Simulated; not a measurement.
A set of 12 reactions (ligand exchange), with CCSD(T)/CBS values in kJ/mol:

```
                                                                                           reaction      ΔE
                   `[AlH2][CH2]C(Cl)Cl` + `[CH2]1[NH][AlH]1` → `[AlH2][N]1[CH2][AlH]1` + `CC(Cl)Cl`   -96.9
                                                                `C=CB[SeH]` + HBr → `C=CBBr` + H₂Se    -3.0
                                              `N[SiH2][SiH2]CO` + CH₃SH → `CS[SiH2][SiH2]N` + CH₃OH   -84.5
                                `O[SiH](Cl)[Si](O)(Cl)Cl` + CH₃OH → `CO[SiH](O)Cl` + `O[SiH](Cl)Cl`  -129.9
`[F][Ge]([SiH3])([SH])[Cl]` + `[SiH3][NH][GeH3]` → `[SiH3][N]([SiH3])[GeH3]` + `[F][GeH]([SH])[Cl]`   -36.6
                                       `C=[CH][SnH2][CH3]` + `N=C=O` → `[CH3][SnH2][N]=C=O` + `C=C`   -73.6
                                              `CC[O][SnH3]` + `O[SiH3]` → `[SiH3][O][SnH3]` + `CCO`   -18.5
                                               `C[SiH](C)Br` + `O[SiH3]` → `C[SiH](C)O[SiH3]` + HBr   -10.4
                                         `[SiH3][SiH]1NCS1` + `COCS` → `COCS[SiH3]` + `C1N[SiH2]S1`   -58.7
           `OB(F)[SiH2][SiH3]` + `[OH][GeH2][O][SiH3]` → `[SiH3][O][GeH2][O][SiH3]` + `OB(F)[SiH3]`   -91.5
                                                                 `CSB(O)F` + HCl → `CSB(O)Cl` + H–F    45.1
                                            `[F][AlH][PH2]` + `[SiH3]S` → `[F][AlH][S][SiH3]` + PH₃   -74.7
```

Gas-phase electronic energies from the program, PBE0-D4/def2-TZVP geometries. CCSD(T)/CBS adds triple-zeta CCSD(T) − MP2 to the extrapolated MP2 energy (def2 sets, frozen cores). This one scheme is used for every species. Functionals use def2-TZVPP. Elements past krypton have def2 core potentials. For Br, Ge, Se, Sn outer-core shells are correlated without core-valence functions, which leaves a few kJ/mol of doubt a bond. Scalar relativity is left out up to krypton. Each species was taken in one conformer, which may not be the lowest. Close contacts that the SMILES don't draw, and that count in the energies: Cl···Al 2.53 Å in `[AlH2][CH2]C(Cl)Cl`.

Question: Give the mean, mean absolute and largest difference (level minus CCSD(T)/CBS, kJ/mol) for: PBE-D4, ωB97X-V, ωB97M-V, B2PLYP, r2SCAN, PBE0, MP2/def2-TZVPP, SCS-MP2/def2-TZVPP, CCSD/def2-TZVPP, CCSD(T)/def2-TZVPP, MP2/def2-QZVPP, SCS-MP2/def2-QZVPP, HF/CBS(def2), CCSD/CBS(def2). (An estimate is asked.)

Answer: Computed: 
```csv
level,mean,mean absolute,largest
PBE-D4,11.4,11.8,28.0
ωB97X-V,1.4,2.7,7.6
ωB97M-V,0.4,2.5,7.0
B2PLYP,-0.3,3.7,8.6
r2SCAN,3.7,3.7,9.2
PBE0,7.4,7.6,19.9
MP2/def2-TZVPP,-3.4,3.7,-7.9
SCS-MP2/def2-TZVPP,-4.6,5.4,-11.3
CCSD/def2-TZVPP,-1.2,4.2,9.4
CCSD(T)/def2-TZVPP,0.0,2.3,5.3
MP2/def2-QZVPP,-3.7,4.4,-8.8
SCS-MP2/def2-QZVPP,-4.9,5.0,-12.0
HF/CBS(def2),-10.9,16.2,-29.7
CCSD/CBS(def2),-1.2,2.1,4.0
```

The largest T1 diagnostic in the set is 0.018, for `N=C=O` (customary mark 0.02).

CCSD(T)/CBS is a level of theory with its own doubt, and the functionals carry their triple-zeta basis error, so these figures describe this set and don't rank the functionals.

Wall times of runs on species here (2 to 15 atoms): PBE-D4/def2-TZVPP single point (45 runs), 0.2 to 6.5 s each on 2 to 8 threads, plus one NVIDIA H100 GPU for 3 of the runs; B97M-V/def2-TZVPP single point (32 runs), 0.45 to 14 s each on 2 to 8 threads; wB97M-V/def2-TZVPP single point (45 runs), 0.55 to 19 s each on 2 to 8 threads, plus one NVIDIA H100 GPU for 3 of the runs; CCSD(T)/def2-QZVPP single point (11 runs), 0.75 s to 1.9 min each on 2 to 4 threads, plus one NVIDIA H100 GPU for 3 of the runs; PBE0-D4/def2-TZVP relaxation (45 runs), 0.65 s to 2.6 min each on 2 to 8 threads, plus one NVIDIA H100 GPU for 5 of the runs; PBE0-D4/def2-TZVP vibrational analysis (31 runs), 1.2 s to 4 min each on 2 to 8 threads, plus one NVIDIA H100 GPU for one of the runs. They ran on various AMD EPYC, Arm Neoverse and Intel Xeon processors (where recorded). Some hosts and some GPUs were shared with other jobs. The program was a development build.
